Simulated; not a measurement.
The polonium ion Po53+, 31 electrons, occupied as [Ar] 3d10 4s2 4p1.

Calculated with a radial shooting solver on a logarithmic mesh with Libxc functionals: Dirac Kohn-Sham, PBE, spin-unpolarised, spherical densities, finite nucleus; open shells fill j = l - 1/2 first; Fermi nuclear charge, rms radius 5.5628 fm.

Energy parts (eV):
| part | energy |
|---|---|
| total | -546299.59 |
| kinetic | 650232.88 |
| electron-nucleus | -1285378.17 |
| Hartree | 96781.31 |
| exchange-correlation | -7935.61 |

Orbitals (lengths in bohr, moments of r in powers of bohr; r(max) is where P^2 peaks):
[
 {"orbital": "1s1/2", "occ.": "2", "eigenvalue (eV)": "-96020.90", "<1/r>": "105.1", "r(max)": "0.009479"},
 {"orbital": "2s1/2", "occ.": "2", "eigenvalue (eV)": "-19715.43", "<1/r>": "26.17", "r(max)": "0.05543"},
 {"orbital": "2p1/2", "occ.": "2", "eigenvalue (eV)": "-19086.88", "<1/r>": "26.12", "r(max)": "0.04036"},
 {"orbital": "2p3/2", "occ.": "4", "eigenvalue (eV)": "-16620.49", "<1/r>": "20.56", "r(max)": "0.04828"},
 {"orbital": "3s1/2", "occ.": "2", "eigenvalue (eV)": "-6863.447", "<1/r>": "9.773", "r(max)": "0.1547"},
 {"orbital": "3p1/2", "occ.": "2", "eigenvalue (eV)": "-6585.391", "<1/r>": "9.684", "r(max)": "0.1437"},
 {"orbital": "3p3/2", "occ.": "4", "eigenvalue (eV)": "-6007.344", "<1/r>": "8.232", "r(max)": "0.1591"},
 {"orbital": "3d3/2", "occ.": "4", "eigenvalue (eV)": "-5564.442", "<1/r>": "8.113", "r(max)": "0.1229"},
 {"orbital": "3d5/2", "occ.": "6", "eigenvalue (eV)": "-5440.311", "<1/r>": "7.795", "r(max)": "0.1270"},
 {"orbital": "4s1/2", "occ.": "2", "eigenvalue (eV)": "-3362.870", "<1/r>": "4.766", "r(max)": "0.3252"},
 {"orbital": "4p1/2", "occ.": "1", "eigenvalue (eV)": "-3241.534", "<1/r>": "4.697", "r(max)": "0.3192"},
 {"orbital": "4p3/2", "occ.": "0", "eigenvalue (eV)": "-3042.999", "<1/r>": "4.191", "r(max)": "0.3429"}
]

The highest occupied level is 4p1/2 at -3241.5 eV. For comparison, the ionisation energy in NIST's Atomic Spectra Database is 3268 eV (theoretical). In exact Kohn-Sham theory the highest level is minus the ionisation energy; the functional's error, spin-orbit coupling or QED terms that a run lacks, the filling of open shells and the uncertainty of a tabulated value can all part the two.

Beside tabulated values, note that spin-unpolarised runs miss the spin-polarisation part of the exchange energy of open shells.

Time and hardware: the calculation behind this needed 0.12 s (wall time) on one thread (processor not recorded).
